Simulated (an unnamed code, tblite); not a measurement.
Cost and result up the ladder for C₆H₂₂Si₆, a cluster cut from zinc blende SiC (hydrogen-capped) (34 atoms). The state is a singlet with charge 0. Geometry: PBE-D4/def2-SVP.

```xyz
34

Si   -2.313    1.454   -1.950
Si   -0.620   -2.308   -0.087
Si    0.557    2.819   -1.737
Si    2.180   -0.978    0.122
Si   -0.415    0.797    0.494
Si    1.237   -2.980    2.391
C    -1.236    2.967   -2.340
C     0.364   -0.708   -0.366
C    -2.198    1.059   -0.100
C    -0.536   -2.784    1.746
C     0.567    2.373    0.106
C     2.272   -1.451    1.955
H    -1.821    0.273   -2.750
H    -3.745    1.708   -2.352
H    -0.026   -3.418   -0.918
H    -2.054   -2.137   -0.526
H     1.259    1.738   -2.521
H     1.302    4.108   -1.977
H     2.765   -2.092   -0.710
H     2.996    0.262   -0.149
H    -0.412    0.556    1.987
H     1.861   -4.194    1.750
H     1.231   -3.201    3.884
H    -1.249    3.166   -3.433
H    -1.695    3.855   -1.850
H     0.347   -0.500   -1.461
H    -2.816    0.165    0.128
H    -2.637    1.908    0.471
H    -1.094   -3.730    1.912
H    -1.049   -1.997    2.342
H     1.616    2.271    0.457
H     0.117    3.216    0.676
H     3.331   -1.630    2.241
H     1.914   -0.591    2.563
```

The unnamed code on 2 threads of AMD EPYC 7R13 on a shared host and a share (18 GiB) of an NVIDIA H100 80GB HBM3; xTB runs through tblite on one thread. Times are rough, summed over both states, and most runs start from the orbitals of an earlier one. PBE0-D4/def2-TZVP serves as the yardstick here, not as an exact answer. The other state is a doublet.

The xTB rows come from tblite. Single mean-field runs in def2-TZVP are fitted with def2-universal-jkfit.

Run but left out: PBE-D4/def2-TZVP (charge +1 doublet: an occupied level 0.05 eV above an empty one).

Raw xTB energies of ions are shifted by several eV.

```json
{"level": "GFN2-xTB", "functions": "100", "vertical IE (eV)": "12.06", "difference from PBE0-D4/def2-TZVP (eV)": "2.73"}
{"level": "GFN1-xTB", "functions": "122", "vertical IE (eV)": "12.99", "difference from PBE0-D4/def2-TZVP (eV)": "3.65"}
{"level": "PBE0-D4/def2-TZVP", "functions": "540", "wall time": "18 s", "vertical IE (eV)": "9.33", "difference from PBE0-D4/def2-TZVP (eV)": "0.00"}
{"level": "r2SCANh-D4/def2-TZVP", "functions": "540", "wall time": "24 s", "vertical IE (eV)": "9.13", "difference from PBE0-D4/def2-TZVP (eV)": "-0.20"}
```
